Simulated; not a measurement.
## Redistribution: C2H10Si2 + CH8O4Si2 → C2H10OSi2 + CH8O3Si2

Species: C2H10Si2 `[SiH3]CC[SiH3]`, singlet; CH8O4Si2 `C[SiH](O)[Si](O)(O)O`, singlet; C2H10OSi2 `O[SiH2]CC[SiH3]`, singlet; CH8O3Si2 `C[SiH](O)[SiH](O)O`, singlet. The partners trade H for OH; both sit on Si, so the bond types are kept.

Shapes, held fixed at every level: PBE0-D4/def2-TZVP. Flexible molecules stand in one conformer, not always the lowest. Programs: an electronic-structure code. Electronic energies: no zero-point or thermal term.

```
               level                    kind  ΔE (kJ/mol)  less CCSD(T)/CBS estimate
   PBE-D4/def2-TZVPP                     GGA        +32.7                       -0.2
  wB97M-V/def2-TZVPP  range-separated hybrid        +32.8                       -0.1
  wB97X-V/def2-TZVPP  range-separated hybrid        +32.1                       -0.8
   B2PLYP/def2-TZVPP           double hybrid        +33.3                       +0.4
  CCSD(T)/def2-TZVPP   coupled cluster or CI        +33.7                       +0.8
     CCSD/def2-TZVPP   coupled cluster or CI        +34.1                       +1.2
CCSD(T)/CBS estimate   coupled cluster or CI        +32.9                        0.0
```

The highest level, CCSD(T)/CBS estimate, gives ΔE = +32.9 kJ/mol; the levels span +32.1 to +34.1. The column of differences is taken from that level and isn't an error. No measured value is set beside it here. The CBS estimate extrapolates MP2 from def2-TZVPP and def2-QZVPP and adds CCSD(T) − MP2 in the triple-zeta set, cores frozen.

Time and hardware: 21 of the runs behind this (inputs of 14 to 15 atoms) took 2.4 s to 2.1 min of wall time each (median 4.9 s), on 2 to 4 threads of AMD EPYC 7B13 or AMD EPYC 7R13, plus one NVIDIA H100 GPU for 16 of the runs. The hosts and some GPUs were shared, so the times are rough. The program was a development build.
